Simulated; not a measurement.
Reactions of Ge2H12Si3, SMILES `[SiH3][GeH2][SiH2][SiH2][GeH3]`.

Program: an electronic-structure code. Geometries: PBE0-D4/def2-TZVP. ΔE: electronic, gas phase. CCSD(T)/CBS adds triple-zeta CCSD(T) − MP2 to the extrapolated MP2 energy (def2 sets, frozen cores). This one scheme is used for every species. DFT in def2-TZVPP. For Ge outer-core shells are correlated without core-valence functions, which leaves a few kJ/mol of doubt a bond. Scalar relativity is left out up to krypton. Each species was taken in one conformer, which may not be the lowest.

```csv
reaction,CCSD(T)/CBS(def2) (kcal/mol)
`[SiH3][GeH2][SiH2][SiH2][GeH3]` + H–F → `F[SiH2][GeH3]` + `[SiH3][GeH2][SiH3]`,-23.3
`[SiH3][GeH2][SiH2][SiH2][GeH3]` + `NCS` → `N[CH2][GeH2][SiH3]` + `S[SiH2][SiH2][GeH3]`,-12.4
`[SiH3][GeH2][SiH2][SiH2][GeH3]` + `CS[SiH3]` → `C[S][GeH2][SiH3]` + `[SiH3][SiH2][SiH2][GeH3]`,8.1
2 `[SiH3][GeH2][SiH2][SiH2][GeH3]` → `[SiH3][GeH2][GeH2][SiH2][SiH2][GeH3]` + `[SiH3][SiH2][SiH2][GeH3]`,?
`[SiH3][GeH2][SiH2][SiH2][GeH3]` + SiH₄ → `[SiH3][GeH2][SiH3]` + `[SiH3][SiH2][GeH3]`,?
`[SiH3][GeH2][SiH2][SiH2][GeH3]` + H₂O → `O[SiH2][SiH2][GeH3]` + `[SiH3][GeH3]`,?
`[SiH3][GeH2][SiH2][SiH2][GeH3]` + `OCS` → `O[CH2][GeH2][SiH3]` + `S[SiH2][SiH2][GeH3]`,-10.3
`[SiH3][GeH2][SiH2][SiH2][GeH3]` + `[GeH3][SiH2][GeH2][SiH2][GeH2][GeH3]` → `[GeH3][SiH2][SiH2][SiH2][GeH2][GeH3]` + `[SiH3][GeH2][GeH2][SiH2][GeH3]`,0.2
`[SiH3][GeH2][SiH2][SiH2][GeH3]` + `O[B](F)[GeH2][SiH3]` → `[SiH3][GeH2][GeH2][SiH2][SiH2][GeH3]` + `OB(F)[SiH3]`,-1.5
`[SiH3][GeH2][SiH2][SiH2][GeH3]` + `[SiH3][SiH2][SiH2][SiH3]` → `[SiH3][SiH2][SiH2][SiH2][GeH2][SiH3]` + `[SiH3][SiH2][GeH3]`,-0.3
```

Q: Fill in the missing values. (Estimate.)

A: The calculation gave: 2 `[SiH3][GeH2][SiH2][SiH2][GeH3]` → `[SiH3][GeH2][GeH2][SiH2][SiH2][GeH3]` + `[SiH3][SiH2][SiH2][GeH3]`: 0.0 kcal/mol; `[SiH3][GeH2][SiH2][SiH2][GeH3]` + SiH₄ → `[SiH3][GeH2][SiH3]` + `[SiH3][SiH2][GeH3]`: +2.8 kcal/mol; `[SiH3][GeH2][SiH2][SiH2][GeH3]` + H₂O → `O[SiH2][SiH2][GeH3]` + `[SiH3][GeH3]`: -9.8 kcal/mol.

Largest T1 diagnostic: 0.014, for `OB(F)[SiH3]`.

Wall times of runs on species here (2 to 20 atoms): PBE0-D4/def2-TZVPP single point (25 runs), 0.15 to 8.1 s each on 2 to 8 threads, plus one NVIDIA H100 GPU for 6 of the runs; PBE0-D4/def2-TZVP relaxation (25 runs), 0.76 s to 12 min each on 2 to 8 threads, plus one NVIDIA H100 GPU for 6 of the runs; CCSD(T)/def2-TZVPP single point (25 runs), 0.25 s to 10 min each on 2 to 8 threads, plus one NVIDIA H100 GPU for 6 of the runs; PBE0-D4/def2-TZVP vibrational analysis (13 runs), 0.8 s to 3.4 min each on 2 to 8 threads. They ran on various AMD EPYC, Arm Neoverse and Intel Xeon processors (where recorded). Some hosts and some GPUs were shared, and the program was a development build.
